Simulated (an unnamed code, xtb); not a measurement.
PBE against PBE0 for C2H10Ge2 (SMILES [CH3][GeH2][CH2][GeH3]), multiplicity 1. Each level is taken at its own relaxed geometries (xtb for GFN2-xTB; the unnamed code for the rest; where no basis is named, def2-TZVP; DFT functionals carry a dispersion term only where D3 is named).

The structure compared is the lowest at PBE0 among those that both levels reach and that pass the checks made (modes over 15 cm⁻¹, clear bonding, no singlet with degenerate open orbitals and, where defined, T1 under 0.022 for singlets or 0.03 for open shells and <S²> within 0.1 of the pure value). Its geometry at PBE:

```xyz
14

C      0.2628    -1.3826     2.1569
Ge     0.3973     0.1587     0.9352
C     -0.3775    -0.2676    -0.8307
Ge    -0.2872     1.2056    -2.1358
H      0.6971    -1.1333     3.1339
H      0.8025    -2.2442     1.7424
H     -0.7890    -1.6622     2.3015
H      1.8879     0.5562     0.7517
H     -0.3557     1.3762     1.5387
H     -1.4314    -0.5519    -0.6964
H      0.1497    -1.1375    -1.2487
H      1.1880     1.6088    -2.3832
H     -1.0550     2.4402    -1.6006
H     -0.9165     0.7809    -3.4883
```
Charge 0, spin multiplicity 1.

```json
[
 {"quantity": "[CH3][GeH2][CH2][GeH3] (C1) above [CH3][GeH2][CH2][GeH3] (Cs) [another conformation, C–Ge–C–Ge torsions 66° against 180°] (kcal/mol)", "GFN2-xTB": "-0.7", "PBE": "0.1", "PBE0": "?"},
 {"quantity": "C1 saddle (C–Ge–C–Ge torsion, eclipsed near 120°) above the Cs minimum (kcal/mol)", "GFN2-xTB": "-", "PBE": "0.8", "PBE0": "?"},
 {"quantity": "mean C–Ge bond (Å)", "GFN2-xTB": "1.968", "PBE": "1.972", "PBE0": "?"},
 {"quantity": "mean C–H bond (Å)", "GFN2-xTB": "1.088", "PBE": "1.099", "PBE0": "?"},
 {"quantity": "mean Ge–H bond (Å)", "GFN2-xTB": "1.499", "PBE": "1.551", "PBE0": "?"},
 {"quantity": "highest mode (cm⁻¹)", "GFN2-xTB": "3024", "PBE": "3073", "PBE0": "?"},
 {"quantity": "harmonic zero-point energy (kcal/mol)", "GFN2-xTB": "61.91", "PBE": "62.31", "PBE0": "?"}
]
```

Problem. Estimate the withheld PBE0 values from the levels shown.

Solution. 
- [CH3][GeH2][CH2][GeH3] (C1) above [CH3][GeH2][CH2][GeH3] (Cs) [another conformation, C–Ge–C–Ge torsions 66° against 180°] (kcal/mol), PBE0: 0.1
- C1 saddle (C–Ge–C–Ge torsion, eclipsed near 120°) above the Cs minimum (kcal/mol), PBE0: 0.8
- mean C–Ge bond (Å), PBE0: 1.957
- mean C–H bond (Å), PBE0: 1.092
- mean Ge–H bond (Å), PBE0: 1.541
- highest mode (cm⁻¹), PBE0: 3153
- harmonic zero-point energy (kcal/mol), PBE0: 64.30

PBE − PBE0: [CH3][GeH2][CH2][GeH3] (C1) above [CH3][GeH2][CH2][GeH3] (Cs) [another conformation, C–Ge–C–Ge torsions 66° against 180°] (kcal/mol) 0.0; C1 saddle (C–Ge–C–Ge torsion, eclipsed near 120°) above the Cs minimum (kcal/mol) 0.0; mean C–Ge bond (Å) +0.016; mean C–H bond (Å) +0.007; mean Ge–H bond (Å) +0.010; highest mode (cm⁻¹) -80; harmonic zero-point energy (kcal/mol) -1.98.

A dash: that level gave no like point that passes the checks.

Energy differences are electronic, without zero-point terms. The ab initio and DFT runs are restricted. Only some starts were tried; other isomers or loose complexes may lie lower. Modes are matched by rank, not by symmetry. 

PBE0 is itself an approximate functional, so these are differences between two approximations. Differences are taken before rounding.
Bonds are judged by distance (1.2 times the sum of covalent radii, 1.32 for bridging hydrogen, 1.5 where pieces are held stiffly; atoms across a flat four-ring of two O, N, S or halogen bridges, and doubly bridged s-block atoms, are not joined).
